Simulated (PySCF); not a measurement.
singlet silylene (H₂Si), singlet, geometry from GFN2-xTB; MP2/def2-SV(P) (PySCF).

A correct input:

The PySCF input:
```python
from pyscf import gto, scf, mp

mol = gto.M(
    atom='''
Si   -0.006668   -0.002780    0.122759
H     0.047787    1.131724   -0.834069
H     0.045568   -1.092808   -0.884561
''',
    basis='def2-sv(p)',
    charge=0,
    spin=0,
    verbose=4,
)

mf = scf.RHF(mol)
mf.kernel()

pt = mp.MP2(mf)
pt.kernel()
print('E(MP2) = %.10f' % pt.e_tot)
```

It converges to -289.99760 Eh.

Edit:
```diff
 mf = scf.RHF(mol)
-mf.kernel()
+mf.kernel
+print('E =', mf.e_tot)
```

Q: What does the program do after this edit?

A: mf.kernel was named but not called. The script prints E = 0, as no SCF has run by then; the correlated step runs the SCF itself and ends at -289.99760 Eh, so the printed SCF energy alone is wrong.

Edit:
```diff
     spin=0,
+    max_memory=4,
 )
```

Q: What happens when this is run?

A: max_memory was typed in GB, but PySCF reads MB. The program accepts it and gives the same energy as the correct input, -289.99760 Eh, so here the slip does no harm.

Edit:
```diff
     atom='''
-Si   -0.006668   -0.002780    0.122759
-H     0.047787    1.131724   -0.834069
-H     0.045568   -1.092808   -0.884561
+Si   -0.01260115   -0.00525287    0.23198138
+H     0.09030468    2.13864818   -1.57616183
+H     0.08611127   -2.06510792   -1.67157746
 ''',
```

Q: What does the program do after this edit?

A: Coordinates in bohr were typed where the program reads ångström. The run ends without an error, but with the wrong result: -289.77535 Eh against -289.99760 Eh for the correct input (139.5 kcal/mol). Signs: nuclear repulsion 5.41 Eh in place of 10.21 Eh; MP2 correlation energy -0.1123 Eh in place of -0.0772 Eh.

Edit:
```diff
 mf = scf.RHF(mol)
+mf.max_cycle = 3
 mf.kernel()
```

Q: What happens when this is run?

A: max_cycle is too small for the SCF. The run doesn't converge: `SCF not converged.`.
